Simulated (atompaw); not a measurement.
## How hard is this Cl (Z = 17) PAW (atompaw) potential?

atompaw 4.2.0.5 input, output lines left out:

```
Cl 17
GGA-PBE scalarrelativistic loggrid 1500 logderivrange -4 5 226
3 3 0 0 0 0
3 1 5
0 0 0
c
c
v
c
v
2
1.45 1.30 1.40 1.30
y
-1.15
n
y
0.65
n
y
0.25
y
1.2
n
custom rrkj gramschmidtortho sinc
3 0 ultrasoft
1.45
1.45
1.10
1.45
1.45
1.45
```

The pseudo-atom Hamiltonian at the reference potential is diagonalised in spherical Bessel functions j_l(qr) that vanish at 20 bohr, with q² up to the cutoff. All-electron valence levels (Ry): 3s -1.5208, 3p -0.6317.

Problem. How do the lowest levels (Ry) of each channel move with the cutoff, and are there ghosts?

Solution.

```
cutoff (Ry)     s #1     s #2     p #1    d #1    f #1    f #2  Σ f·Δε (mRy)
          8  -1.5191  -0.0246  -0.5760  0.0746  0.1188  0.2552         282.5
         10  -1.5191  -0.0246  -0.6065  0.0745  0.1188  0.2552         130.0
         15  -1.5200  -0.0247  -0.6282  0.0744  0.1188  0.2552          19.5
         18  -1.5205  -0.0248  -0.6292  0.0744  0.1188  0.2552          13.6
         25  -1.5206  -0.0248  -0.6294  0.0743  0.1188  0.2552          12.5
         30  -1.5207  -0.0248  -0.6298  0.0743  0.1188  0.2552          10.3
         35  -1.5208  -0.0248  -0.6306  0.0743  0.1188  0.2552           6.3
         45  -1.5209  -0.0248  -0.6315  0.0743  0.1188  0.2552           1.5
         50  -1.5209  -0.0248  -0.6316  0.0743  0.1188  0.2552           1.0
         60  -1.5209  -0.0248  -0.6316  0.0743  0.1188  0.2552           0.9
         70  -1.5209  -0.0248  -0.6316  0.0743  0.1188  0.2552           0.7
        400  -1.5209  -0.0248  -0.6318  0.0743  0.1188  0.2552           0.0
```

Result: no extra level below or beside the all-electron valence levels (s, p, d, f tested); 10 mRy is reached at 35 Ry and 1 mRy at 55 Ry.

Time and hardware: the atompaw run behind this took 1.1 s on one thread (processor not recorded).
